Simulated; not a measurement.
Reactions of `N[SiH2][GeH2][NH2]`.

Program: an electronic-structure code. Geometries: PBE0-D4/def2-TZVP. ΔE: electronic, gas phase. CBS: MP2 limit from def2 TZ/QZ plus the TZ coupled-cluster correction, frozen cores. This one scheme is used for every species, atoms too. DFT in def2-TZVPP. No spin–orbit coupling; open shells (•) take unrestricted orbitals. Spin–orbit coupling would lower the free atoms: a little for Si; clearly for Ge. Bonds to Ge are less sure, by a few kJ/mol each and by 10 to 20 or more in all where they break to atoms, as the def2 sets lack core-valence functions. Scalar relativity is left out up to krypton. One conformer a species, not always the lowest.

| reaction | ωB97X-V (kcal/mol) | HF/CBS(def2) (kcal/mol) | MP2/CBS(def2) (kcal/mol) | PBE0-D4 (kcal/mol) |
| --- | --- | --- | --- | --- |
| `N[SiH2][GeH2][NH2]` + `OC(O)F` → `[NH2][GeH2][OH]` + `N[SiH2]C(O)F` | -8.2 | -7.6 | -10.9 | -5.3 |
| `N[SiH2][GeH2][NH2]` + HCl → `[NH2][GeH2][SiH2]Cl` + NH₃ | -12.6 | -13.2 | -13.3 | -13.0 |
| `N[SiH2][GeH2][NH2]` + `[SiH3]S` → `N[SiH2]S[SiH3]` + `[NH2][GeH3]` | -15.8 | -17.5 | -18.1 | -15.1 |
| `N[SiH2][GeH2][NH2]` + `OBF` → `[NH2][GeH2][O]BF` + `N[SiH3]` | -10.5 | -16.3 | -10.5 | -6.3 |
| `N[SiH2][GeH2][NH2]` + `N[SiH2]S[Si](N)(F)F` → `[NH2][GeH2][Si](N)(F)F` + `N[SiH2]S[SiH2]N` | 0.6 | 1.4 | 0.3 | 0.8 |
| `N[SiH2][GeH2][NH2]` → Ge• + 8 H• + 2 N• + Si• | 893.5 | 615.4 | 887.3 | 877.1 |
| `N[SiH2][GeH2][NH2]` + `FCS[SiH3]` → `[NH2][GeH2][S]CF` + `N[SiH2][SiH3]` | 0.2 | 0.6 | 1.4 | 0.1 |
| `N[SiH2][GeH2][NH2]` + `N[SiH](O)Cl` → `N[SiH2]O[SiH](N)Cl` + `[NH2][GeH3]` | -29.0 | -35.0 | -29.8 | -25.7 |
| `N[SiH2][GeH2][NH2]` + `OC[SiH](F)CF` → `[NH2][GeH2][SiH](N)O` + `C[SiH](F)CF` | -52.9 | -55.3 | -57.6 | -52.3 |
| `N[SiH2][GeH2][NH2]` + H₂ → `N[SiH2][GeH3]` + NH₃ | -7.2 | -10.5 | -5.5 | -7.7 |

Give the CCSD(T)/CBS values in the same order. (Estimate.)

The program gave: -9.1, -12.6, -16.1, -9.6, 0.6, 888.9, 0.9, -28.8, -55.0, -6.9 kcal/mol.

Largest T1 diagnostic: 0.013, for `OBF`.

Wall-clock times of runs on species here (2 to 13 atoms): PBE0-D4/def2-TZVPP single point (26 runs), 0.05 to 7.5 s each on 2 to 4 threads, plus one NVIDIA H100 GPU for 5 of the runs; PBE0-D4/def2-TZVP vibrational analysis (14 runs), 0.15 s to 4.3 min each on 2 to 4 threads. They ran on various AMD EPYC, Arm Neoverse and Intel Xeon processors (where recorded). Some hosts and some GPUs were shared, so the times are rough. The program was a development build.
